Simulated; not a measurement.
Reactions of C2H6ClNOSi (`CNC(=O)[SiH2]Cl`).

Program: an electronic-structure code. Geometries: PBE0-D4/def2-TZVP. ΔE: electronic, gas phase. CCSD(T)/CBS adds triple-zeta CCSD(T) − MP2 to the extrapolated MP2 energy (def2 sets, frozen cores). This one scheme is used for every species. Double bonds are as drawn, so ΔE can hold a change between cis and trans. Functionals use def2-TZVPP. B3LYP here is the variant with VWN-RPA as its local correlation; programs differ in this. Each species was taken in one conformer, which may not be the lowest.

| reaction | CCSD(T)/CBS(def2) (eV) |
| --- | --- |
| `CNC(=O)[SiH2]Cl` + `C=C[SiH2]N` → `C=C[SiH2][SiH2]Cl` + `CNC(N)=O` | ? |
| `CNC(=O)[SiH2]Cl` + `O[SiH2]S` → `O[SiH2]S[SiH2]Cl` + `CNC=O` | -0.77 |
| `CNC(=O)[SiH2]Cl` + NH₃ → `NC(=O)[SiH2]Cl` + CH₃NH₂ | 0.27 |
| `CNC(=O)[SiH2]Cl` + `OC/C=C/Cl` → `C/C(Cl)=C/CO` + `NC(=O)[SiH2]Cl` | -0.40 |
| `CNC(=O)[SiH2]Cl` → `N[SiH](C=O)CCl` | ? |
| `CNC(=O)[SiH2]Cl` + H₂ → `CNC=O` + `[SiH3]Cl` | -0.24 |
| `CNC(=O)[SiH2]Cl` + `CO[SiH3]` → `[SiH3]OC[SiH2]Cl` + `CNC=O` | 0.06 |
| `CNC(=O)[SiH2]Cl` + `CNC(C)C` → `CC(C)N(C)[SiH2]Cl` + `CNC=O` | -0.75 |
| `CNC(=O)[SiH2]Cl` + NH₃ → `CNC(N)=O` + `[SiH3]Cl` | ? |
| `CNC(=O)[SiH2]Cl` → `CNC=O` + `[SiH]Cl` | 1.98 |

Q: Fill in the missing values. (Best estimate.)

A: the program gave: `CNC(=O)[SiH2]Cl` + `C=C[SiH2]N` → `C=C[SiH2][SiH2]Cl` + `CNC(N)=O`: +0.46 eV; `CNC(=O)[SiH2]Cl` → `N[SiH](C=O)CCl`: +1.03 eV; `CNC(=O)[SiH2]Cl` + NH₃ → `CNC(N)=O` + `[SiH3]Cl`: -0.01 eV.

Largest T1 diagnostic: 0.015, for `NC(=O)[SiH2]Cl`.

Wall-clock times of runs on species here (2 to 19 atoms): PBE0-D4/def2-TZVPP single point (20 runs), 0.05 to 10 s each on 2 to 4 threads, plus one NVIDIA H100 GPU for 4 of the runs; PBE0-D4/def2-TZVP vibrational analysis (11 runs), 0.15 s to 5.3 min each on 2 to 4 threads. They ran on various AMD EPYC and Arm Neoverse processors (where recorded). Some hosts and some GPUs were shared, so the times are rough. The program was a development build.
